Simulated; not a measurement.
All-electron atom: Pu+ in [Rn] 5f6 6f1 (not the ground configuration). All-electron calculation, scalar-relativistic Kohn-Sham, exchange-only B88, spin-polarised, spherical densities, point nucleus; open shells are filled with parallel spins first (spin-orbit coupling, left out, can overturn this in heavy ions). Program: a radial shooting solver on a logarithmic mesh with Libxc functionals.

Unscreened Slater integrals over Kohn-Sham orbitals (hartree). They are taken over the spin-up orbitals. Empty in this configuration: 7s.

| integral | value |
|---|---|
| F0(6f,6f) | 0.10240 |
| F2(6f,6f) | 0.058693 |
| F4(6f,6f) | 0.039817 |
| F6(6f,6f) | 0.029697 |
| F0(6f,5f) | 0.12767 |
| F2(6f,5f) | 0.0080630 |
| F4(6f,5f) | 0.0021946 |
| F6(6f,5f) | 0.0012298 |
| G0(6f,5f) | 0.0018545 |
| G2(6f,5f) | 0.0017610 |
| G4(6f,5f) | 0.0012776 |
| G6(6f,5f) | 0.00096848 |
| F0(6f,6p) | 0.12703 |
| F2(6f,6p) | 0.010590 |
| G2(6f,6p) | 0.00067478 |
| G4(6f,6p) | 0.00061059 |
| F0(6f,6s) | 0.12752 |
| G3(6f,6s) | 0.00083184 |
| F0(6f,7s) | 0.12479 |
| G3(6f,7s) | 0.011422 |
| F0(5f,5f) | 0.66749 |
| F2(5f,5f) | 0.32428 |
| F4(5f,5f) | 0.20899 |
| F6(5f,5f) | 0.15243 |
| F0(5f,6p) | 0.56257 |
| F2(5f,6p) | 0.25674 |
| G2(5f,6p) | 0.18385 |
| G4(5f,6p) | 0.13285 |
| F0(5f,6s) | 0.64527 |
| G3(5f,6s) | 0.21234 |
| F0(5f,7s) | 0.31654 |
| G3(5f,7s) | 0.024311 |
| F0(6p,6p) | 0.51218 |
| F2(6p,6p) | 0.27958 |
| F0(6p,6s) | 0.56165 |
| G1(6p,6s) | 0.34664 |
| F0(6p,7s) | 0.30787 |
| G1(6p,7s) | 0.033617 |
| F0(6s,6s) | 0.63636 |
| F0(6s,7s) | 0.31594 |
| G0(6s,7s) | 0.013688 |
| F0(7s,7s) | 0.25309 |

Derived for the open shells (J is the average intra-shell exchange parameter used in DFT+U). 5f: F4/F2 = 0.644, F6/F2 = 0.470, J = (286 F2 + 195 F4 + 250 F6)/6435 = 0.02667 hartree. 6f: F4/F2 = 0.678, F6/F2 = 0.506, J = (286 F2 + 195 F4 + 250 F6)/6435 = 0.004969 hartree.

The run behind this took 0.68 s of wall time on one thread (processor not recorded).
